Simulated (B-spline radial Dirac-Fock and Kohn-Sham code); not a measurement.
Two-hole binding energies of Cf³⁺

System: Cf³⁺ in the configuration 1s2 2s2 2p6 3s2 3p6 3d10 4s2 4p6 4d10 4f14 5s2 5p6 5d10 5f8 6s2 6p6 7s1 (not the ground configuration).

Level of theory: multi-electron Dirac-Fock with separately optimised hole states, Breit and Lamb-shift corrections added in first order; an atomic code on a B-spline grid. U is the two-hole binding energy less the two single-hole energies, the effective repulsion of the holes after relaxation. Each two-hole energy is an average over J within one jj subconfiguration.

```csv
holes,E(a) (eV),E(b) (eV),E(ab) (eV),U (eV)
2s⁻²,26065.3,26065.3,52491.6,361.1
2s⁻¹ 2p1/2⁻¹,26065.3,25153.4,51570.5,351.9
2p1/2⁻²,25153.4,25153.4,50793.4,486.7
2s⁻¹ 3p1/2⁻¹,26065.3,6400.7,32623.8,157.9
2p1/2⁻¹ 3s⁻¹,25153.4,6814.9,32118.1,149.9
2s⁻¹ 3d3/2⁻¹,26065.3,4532.4,30750.0,152.3
2p1/2⁻¹ 3p3/2⁻¹,25153.4,5172.5,30467.6,141.7
2p3/2⁻¹ 3d5/2⁻¹,19951.4,4295.6,24387.2,140.3
3p1/2⁻¹ 3p3/2⁻¹,6400.7,5172.5,11671.3,98.1
3p3/2⁻²,5172.5,5172.5,10438.4,93.3
4d3/2⁻²,1042.2,1042.2,?,?
4d3/2⁻¹ 4d5/2⁻¹,1042.2,982.4,2066.1,41.6
4f7/2⁻²,568.5,568.5,1179.6,42.7
5d3/2⁻¹ 5d5/2⁻¹,185.3,172.6,379.0,21.2
```

Question: Give the missing two-hole energy and U.

Answer: E(ab) = 2125.8 eV and U = 41.5 eV.

Values without a named source are computed, but for edge energies of neutral atoms, which are taken from tables.
